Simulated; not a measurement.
Reactions of `O[SiH2][SiH](O)[SiH3]`.

Gas-phase electronic energies from the program, PBE0-D4/def2-TZVP geometries. CBS: MP2 limit from def2 TZ/QZ plus the TZ coupled-cluster correction, frozen cores. This one scheme is used for every species. DFT in def2-TZVPP. Elements past krypton have def2 core potentials. For As, Sb outer-core shells are correlated without core-valence functions, which leaves a few kJ/mol of doubt a bond. Scalar relativity is left out up to krypton. One conformer a species, not always the lowest.

| reaction | PBE0-D4 (kcal/mol) | B2PLYP (kcal/mol) | MP2/CBS(def2) (kcal/mol) | CCSD/CBS(def2) (kcal/mol) | CCSD(T)/CBS(def2) (kcal/mol) |
| --- | --- | --- | --- | --- | --- |
| `O[SiH2][SiH](O)[SiH3]` + `[Cl][Sb]([Cl])[Cl]` → `O[SiH2][SiH](O)Cl` + `[SiH3][Sb]([Cl])[Cl]` | -11.8 | -12.6 | -14.3 | -13.6 | -13.1 |
| `O[SiH2][SiH](O)[SiH3]` + `[AsH3]` → `O[SiH2][AsH2]` + `O[SiH2][SiH3]` | -6.6 | -8.4 | -9.8 | -8.4 | -8.1 |
| `O[SiH2][SiH](O)[SiH3]` + `S[SiH](Cl)Cl` → `O[SiH2]S[SiH](Cl)Cl` + `O[SiH2][SiH3]` | -19.4 | -20.5 | -23.7 | -20.8 | -21.1 |
| `O[SiH2][SiH](O)[SiH3]` + `CCOC` → `CCO[SiH3]` + `C[SiH](O)[SiH2]O` | -37.4 | -42.0 | -45.0 | -42.4 | -41.9 |
| `O[SiH2][SiH](O)[SiH3]` + `Cl[SiH]1O[SiH2]1` → `[SiH3][SiH]1O[SiH2]1` + `O[SiH2][SiH](O)Cl` | -2.9 | -3.1 | -3.1 | -3.1 | -3.0 |
| `O[SiH2][SiH](O)[SiH3]` + `F[Si](S)(Cl)Cl` → `O[SiH2]S[Si](F)(Cl)Cl` + `O[SiH2][SiH3]` | -18.9 | -20.2 | -23.0 | -20.4 | -20.6 |
| `O[SiH2][SiH](O)[SiH3]` + HCl → `O[SiH]([SiH3])Cl` + `O[SiH3]` | -25.5 | -29.4 | -30.6 | -28.7 | -28.1 |
| `O[SiH2][SiH](O)[SiH3]` + `N=C=O` → `O=C=N[SiH2]O` + `O[SiH2][SiH3]` | -23.3 | -28.4 | -29.0 | -27.9 | -26.8 |
| `O[SiH2][SiH](O)[SiH3]` + `[OH][Al]([OH])[SH]` → `[OH][Al]([SH])[O][SiH3]` + `O[SiH2][SiH2]O` | -22.1 | -27.8 | -27.8 | -27.4 | -26.3 |
| `O[SiH2][SiH](O)[SiH3]` + `FC[SiH3]` → `O[SiH2][SiH2]O` + `FC[SiH2][SiH3]` | -0.1 | -0.3 | -0.2 | -0.4 | -0.3 |

Largest T1 diagnostic: 0.018, for `N=C=O`.

Wall-clock times of runs on species here (2 to 13 atoms): PBE0-D4/def2-TZVPP single point (26 runs), 0.2 to 10 s each on 2 to 4 threads, plus one NVIDIA H100 GPU for 2 of the runs; PBE0-D4/def2-TZVP vibrational analysis (18 runs), 1.5 s to 7 min each on 2 to 4 threads. They ran on various AMD EPYC, Arm Neoverse and Intel Xeon processors (where recorded). Some hosts and some GPUs were shared with other jobs. The program was a development build.
